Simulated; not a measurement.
## Reading a saddle point

A first-order saddle point of GeAsH7O, singlet, PBE0-D4/def2-TZVP, with one imaginary mode of 422i cm⁻¹:

| atom | x (Å) | y (Å) | z (Å) |
| --- | --- | --- | --- |
| Ge1 | -0.8561 | 0.6690 | -0.8129 |
| O2 | 0.4497 | 1.1296 | 0.5922 |
| H3 | -0.1572 | 0.6138 | -2.1645 |
| H4 | -1.8997 | -0.4029 | -0.4958 |
| H5 | -1.5302 | 2.0532 | -0.6308 |
| H6 | 0.7904 | 0.1179 | 0.6404 |
| As7 | 0.7886 | -1.7945 | -0.1750 |
| H8 | 0.0829 | 1.4470 | 1.4326 |
| H9 | 0.1585 | -2.1845 | 1.1601 |
| H10 | 2.1732 | -1.6487 | 0.4537 |

Basis: def2-TZVPP and def2-QZVPP; cores frozen in the correlated methods. Filled d shells of the heavier atoms are correlated. The def2 sets are not built for correlating such inner shells, so the correlated values are less sure here. Extrapolation: Hartree–Fock as exp(−7.88 √X), correlation as X^−2.97.

(1) Which contacts change along the imaginary mode, and what lies on either side? (Judge from chemistry; the calculation decides.)

(2) Which side is lower, and how far does the saddle lie above each? (To be estimated.)

T1 diagnostic: at most 0.013.

## Answers

(1) Computed: The step is GeH₄O ([OH][GeH3]) + AsH₃ → GeAsH₅ ([GeH3][AsH2]) + H₂O, with the molecules in contact on both sides. Shortening one way: Ge1–As7, O2–H6; lengthening the same way: Ge1–O2, H6–As7.
```
   pair  one side (Å)  saddle (Å)  other side (Å)
Ge1–As7          4.06        3.03            2.42
  O2–H6          2.79        1.07            0.96
 Ge1–O2          1.79        1.97            3.27
 H6–As7          1.52        2.08            3.97
```

(2) The calculation gives: The side with Ge1–As7, O2–H6 short is lower by 0.249 eV; the saddle lies 1.901 eV above it and 1.652 eV above the other (CCSD(T) at an estimated basis limit (MP2 extrapolated from triple and quadruple zeta, plus CCSD(T) − MP2 in triple zeta); electronic energies).

Labels in which every atom is bracketed show which atoms are joined, not bond orders.

For scale, one of the runs: CCSD(T)/def2-TZVPP, 225 basis functions, launched by `dft run in.yaml --threads 8 --pin off --events-out ev --progress --plain --max-ram 19148MiB`. Time: 98 s of wall clock on 8 CPU threads of an Arm Neoverse V1; the host was shared. Peak host memory: 3.8 GiB.
